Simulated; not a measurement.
Species: Pu70+. Configuration: [Ar] 3d6.

All-electron calculation, scalar-relativistic Kohn-Sham, LB94 model potential, spin-polarised, spherical densities, finite nucleus; open shells are filled with parallel spins first (spin-orbit coupling, left out, can overturn this in heavy ions); Fermi nuclear charge, rms radius 5.8948 fm. Program: a radial shooting solver on a logarithmic mesh with Libxc functionals.

Energy parts (eV):
part                   energy
kinetic             809779.65
electron-nucleus  -1546556.13
Hartree              81042.92
(The LB94 potential has no energy functional, so no total or exchange-correlation energy is given.)

Orbitals (lengths in bohr, moments of r in powers of bohr; r(90%) holds 90 % of the orbital's charge):
| orbital | occ. | eigenvalue (eV) | r(90%) |
|---|---|---|---|
| 1s up | 1 | -127828.2 | 0.0245 |
| 1s down | 1 | -127829.0 | 0.0245 |
| 2s up | 1 | -28295.32 | 0.0862 |
| 2s down | 1 | -28294.07 | 0.0862 |
| 2p up | 3 | -24263.92 | 0.0844 |
| 2p down | 3 | -24263.06 | 0.0843 |
| 3s up | 1 | -10624.75 | 0.203 |
| 3s down | 1 | -10595.18 | 0.203 |
| 3p up | 3 | -9487.332 | 0.210 |
| 3p down | 3 | -9458.727 | 0.211 |
| 3d up | 5 | -8626.647 | 0.195 |
| 3d down | 1 | -8598.076 | 0.195 |

The highest occupied level is 3d down at -8598.1 eV. The spin density at the nucleus is -38.8 e/bohr^3 (1s 49.8, 2s -449.0, 3s 360.4). The density falls to 0.001 e/bohr^3 at r = 0.48 bohr. Spin moment in Bohr magnetons: 4.

Run time: the calculation behind this took 0.27 s (wall time) on one thread (processor not recorded).
